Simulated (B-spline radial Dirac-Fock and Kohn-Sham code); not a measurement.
**Scattering functions of Mt³⁹⁺**

System: the Mt³⁹⁺ ion, [Xe] 4f14 5d2 (predicted ground configuration).

Input of the calculation (task.json; shells as n, l, electrons):

```json
{"items": [{
  "Z": 109,
  "q": 39,
  "cfg": [[1, 0, 2], [2, 0, 2], [2, 1, 6], [3, 0, 2], [3, 1, 6], [3, 2, 10], [4, 0, 2], [4, 1, 6], [4, 2, 10], [4, 3, 14], [5, 0, 2], [5, 1, 6], [5, 2, 2]],
  "A": 277,
  "rrms": 6.0196,
  "do": ["scatter"],
  "s": [0.0, 0.05, 0.1, 0.15, 0.2, 0.25, 0.3, 0.35, 0.4, 0.45, 0.5, 0.6, 0.7, 0.8, 0.9, 1.0, 1.1, 1.2, 1.4, 1.6, 1.8, 2.0, 2.5, 3.0, 3.5, 4.0, 5.0, 6.0],
  "pz": [0, 0.1, 0.2, 0.3, 0.4, 0.5, 0.6, 0.8, 1.0, 1.2, 1.4, 1.6, 1.8, 2.0, 2.5, 3.0, 4.0, 5.0, 7.0, 10.0, 15.0, 20.0, 30.0, 40.0, 60.0, 100.0],
  "hv_scatter": [2000, 8047.8, 10000, 30000, 100000, 200000, 500000, 1000000]
}]}
```

Run with: `python xray_run.py task.json out`

The computed values come from a radial B-spline solver: configuration-average Dirac-Fock orbitals. f₀ is the Fourier transform of the spherical electron density, S the Waller-Hartree incoherent function, and s = sin θ/λ. The electron scattering factor follows from the Mott-Bethe formula f_e = 0.023934 Å⁻¹·(Z − f₀)/s².

```
s (Å⁻¹)      f₀       S  f_e (Å)
      0  70.000   0.000        –
   0.05  69.897   0.087  374.360
    0.1  69.588   0.344   94.328
   0.15  69.080   0.763   42.464
    0.2  68.381   1.331   24.305
   0.25  67.501   2.031   15.892
    0.3  66.454   2.842   11.314
   0.35  65.257   3.744    8.547
    0.4  63.927   4.717    6.742
   0.45  62.483   5.741    5.498
    0.5  60.944   6.799    4.601
    0.6  57.659   8.965    3.413
    0.7  54.223  11.139    2.676
    0.8  50.765  13.279    2.178
    0.9  47.393  15.370    1.820
      1  44.181  17.398    1.551
    1.1  41.177  19.351    1.342
    1.2  38.403  21.213    1.173
    1.4  33.545  24.616    0.921
    1.6  29.509  27.583    0.743
    1.8  26.140  30.202    0.612
      2  23.311  32.588    0.513
    2.5  18.129  37.959    0.348
      3  15.009  42.717    0.250
    3.5  13.081  46.820    0.187
      4  11.616  50.150    0.146
      5   9.025  54.842    0.096
      6   6.998  57.996    0.068
```

f₀ starts at the number of electrons, 70, and has fallen to half at s ≈ 1.34 Å⁻¹. The sum of ⟨r²⟩ over the electrons is 5.616 bohr². For an ion f_e diverges as s goes to zero, because of the net charge.
